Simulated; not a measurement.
Program: an electronic-structure code.

input.yaml

```yaml
accuracy: low
crystal:
  lattice:
    - [7.647167, 0.0, 0.0]
    - [0.0, 7.647167, 0.0]
    - [0.0, 0.0, 7.647167]
  atoms:
    - { symbol: O, position: [0.79296268, 0.86676091, 0.77235462] }
    - { symbol: H, position: [0.80526609, 0.94261355, 0.86980267] }
    - { symbol: H, position: [0.89318281, 0.91115393, 0.69919855] }
    - { symbol: O, position: [0.98803874, 1.01790715, 0.10941993] }
    - { symbol: H, position: [1.00517508, 0.89419797, 0.10935345] }
    - { symbol: H, position: [1.10315389, 1.07092672, 0.07251889] }
    - { symbol: O, position: [0.67208612, 0.31138327, 0.18466908] }
    - { symbol: H, position: [0.71838488, 0.33435779, 0.0715311] }
    - { symbol: H, position: [0.72057074, 0.19485594, 0.2173342] }
    - { symbol: O, position: [0.65311982, 0.55140927, 0.51737885] }
    - { symbol: H, position: [0.68770393, 0.46812667, 0.42508732] }
    - { symbol: H, position: [0.52828016, 0.53243932, 0.5152406] }
    - { symbol: O, position: [0.46843323, 0.52710518, 0.85738087] }
    - { symbol: H, position: [0.43773322, 0.59811454, 0.95425029] }
    - { symbol: H, position: [0.36288883, 0.52266072, 0.7838176] }
    - { symbol: O, position: [0.41997448, 0.9131417, 0.30614707] }
    - { symbol: H, position: [0.29436568, 0.91685223, 0.34022582] }
    - { symbol: H, position: [0.47806693, 0.8834055, 0.41333689] }
    - { symbol: O, position: [0.08331626, 1.00366765, 0.51956781] }
    - { symbol: H, position: [0.03320414, 1.01290997, 0.39657328] }
    - { symbol: H, position: [0.15735925, 1.10298335, 0.5486379] }
    - { symbol: O, position: [0.17703943, 0.55436139, 0.65979769] }
    - { symbol: H, position: [0.14416946, 0.53861604, 0.536427] }
    - { symbol: H, position: [0.07123931, 0.53800102, 0.73857849] }
    - { symbol: O, position: [0.36571746, 1.01437562, 0.94898707] }
    - { symbol: H, position: [0.42190814, 0.90921755, 0.90844948] }
    - { symbol: H, position: [0.40285527, 1.00926391, 1.07646146] }
    - { symbol: O, position: [0.98054105, 0.61748682, 0.17081147] }
    - { symbol: H, position: [0.8829789, 0.56787968, 0.252098] }
    - { symbol: H, position: [0.95497929, 0.55667301, 0.05335683] }
    - { symbol: Li, position: [0.6983212, 0.56464933, 0.76578057] }
    - { symbol: O, position: [-0.12602266, 0.44495333, 0.88723169] }
    - { symbol: H, position: [-0.09265266, 0.32759578, 0.86947517] }
basis:
  ecutwfc: 420.0
kpoints:
  mp_grid: { grid: [1, 1, 1] }
hamiltonian:
  xc: pbe
scf:
  occupations: { method: fermi_dirac, width: 0.02 }
  lower_state_search: "off"
  max_iter: 72
md:
  timestep: 0.75
  n_steps: 25
  ensemble: nve
  temperature: 400.0
  initial_velocities: maxwell_boltzmann
  seed: 884117
  temperature_schedule: [{ n_steps: 10, end_temperature: 100.0 }]
```

Launched with:

```bash
$ dft run input.yaml --threads 1 --pin off --max-ram 3072MiB --backend cpu --events-out ev --progress --plain --runs-dir out
```

Task: What happens when this is run?

Result: The program refused the input.

```
Error: invalid value for `md.temperature_schedule`: only applies to ensemble: nvt_langevin, nvt_nose_hoover or npt_langevin, whose set-point it moves — drop it or switch ensemble
```

Timing: the PBE dynamics run behind this (33 atoms in its input) lasted 0.05 s of wall time on one thread of Arm Neoverse V2, with a peak memory of 0.09 GiB. The host was shared with other jobs. The program was a development build.
